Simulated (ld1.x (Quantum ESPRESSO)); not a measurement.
**PBEsol ultrasoft dataset for La (Z = 57), scalar-relativistic all-electron reference.**

```json
{
  "Element": "La (Z = 57)",
  "Generator": "ld1.x (Quantum ESPRESSO) 7.5",
  "Type": "ultrasoft",
  "Functional": "PBEsol",
  "Relativity": "scalar-relativistic",
  "Frozen core": "[Kr]",
  "Valence charge": "21",
  "Reference configuration": "4d10 4f0 5s2 5p6 5d1 6s2 6p0",
  "Partial waves": "5s (bound): rcut 2.90, rcutus 3.15 bohr; 6s (bound): rcut 2.90, rcutus 3.15 bohr; 5p (bound): rcut 2.35, rcutus 2.55 bohr; 6p (bound, empty): rcut 2.35, rcutus 2.55 bohr; 4d (bound): rcut 1.10, rcutus 1.30 bohr; 5d (bound): rcut 1.10, rcutus 1.30 bohr; 4f (bound, empty): rcut 1.40, rcutus 1.70 bohr; 4f channel at 0.15 Ry: rcut 1.40, rcutus 1.70 bohr",
  "Local potential": "all-electron potential smoothed inside 1.05 bohr (lloc = -2)",
  "Core correction": "Bessel-smoothed model core inside 0.60 bohr",
  "Augmentation charge": "PSQ, inside the norm-conserving radii"
}
```

Task: Does the generator finish with these settings?

Result: Yes, a potential is produced and its reference levels are reproduced.

Task: Is the overlap operator S = 1 + Σ q|β⟩⟨β| positive definite (Bessel basis up to 400 Ry)?

Result: No: its lowest eigenvalue is -0.154, in the s channel, so the generalised eigenproblem breaks down once the basis is large enough.

Test run stopped at test 1 of 7 (negative rho).

The ghost test of this file was not conclusive. Its overlap operator is not positive definite in a basis up to 400 Ry (lowest eigenvalue s -0.15, p -0.05), so the file is unfit for use: the generalised eigenproblem breaks down once the basis is large enough, and its test numbers describe a broken file.

The run behind this took 1.9 s of wall time on one thread (processor not recorded).
